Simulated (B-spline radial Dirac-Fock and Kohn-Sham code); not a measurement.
## Core-hole lifetimes of Zr⁴⁺

System: zirconium as Zr⁴⁺ in the configuration [Ar] 3d10 4s2 4p6, inside a Watson sphere of charge -4 and radius 3 Å (a model of the Madelung potential; inside it an electron's potential energy is raised by 19.2 eV).

Input of the calculation (task.json; shells as n, l, electrons):

```json
{"items": [{
  "Z": 40,
  "q": 4,
  "cfg": [[1, 0, 2], [2, 0, 2], [2, 1, 6], [3, 0, 2], [3, 1, 6], [3, 2, 10], [4, 0, 2], [4, 1, 6]],
  "A": 90,
  "rrms": 4.2694,
  "watson": [-4, 3.0],
  "do": ["binding", "quiet", "decay"],
  "holes": ["K", "L1", "L2", "L3", "M1", "M2", "M3", "M4", "M5", "N1", "N2", "N3"]
}]}
```

Run with: `python xray_run.py task.json out`

These are calculated numbers from a radial atomic solver; the model is a relativistic independent-particle model: LDA orbitals of the hole state, radiative multipoles to third order, Auger rates from the Coulomb interaction with a continuum orbital, Dirac-Fock energies.

Partial widths are in eV. Coster-Kronig decay leaves a hole in the same principal shell; its rates are the weakest part of the model, often 1.5 to 2.5 times too large and more for N holes. Holes without an open Auger channel, or with an unreliable SCF state, are not listed.

| hole | radiative | Auger | Coster-Kronig | total | fluorescence yield | lifetime (fs) |
| --- | --- | --- | --- | --- | --- | --- |
| K (1s) | 2.74 | 1.01 | 0 | 3.75 | 0.730 | 0.176 |
| L1 (2s) | 0.0335 | 0.936 | 4.61 | 5.58 | 0.00601 | 0.118 |
| L2 (2p1/2) | 0.0484 | 1.38 | 0.144 | 1.57 | 0.0308 | 0.419 |
| L3 (2p3/2) | 0.0470 | 1.48 | 0 | 1.52 | 0.0309 | 0.432 |
| M1 (3s) | 0.000547 | 0.126 | 5.91 | 6.03 | ? | ? |
| M2 (3p1/2) | 0.000492 | 0.143 | 2.72 | 2.86 | 0.000172 | 0.230 |
| M3 (3p3/2) | 0.000432 | 0.147 | 2.93 | 3.08 | 0.000140 | 0.214 |
| M4 (3d3/2) | 2.87e-05 | 0.0487 | 0 | 0.0487 | 0.000590 | 13.5 |
| M5 (3d5/2) | 2.68e-05 | 0.0526 | 0 | 0.0526 | 0.000509 | 12.5 |

Question: What are the fluorescence yield and the lifetime of the M1 (3s) hole?

Answer: The yield is the radiative width over the total, 9.06e-05, and the lifetime is ħ/Γ = 0.109 fs.
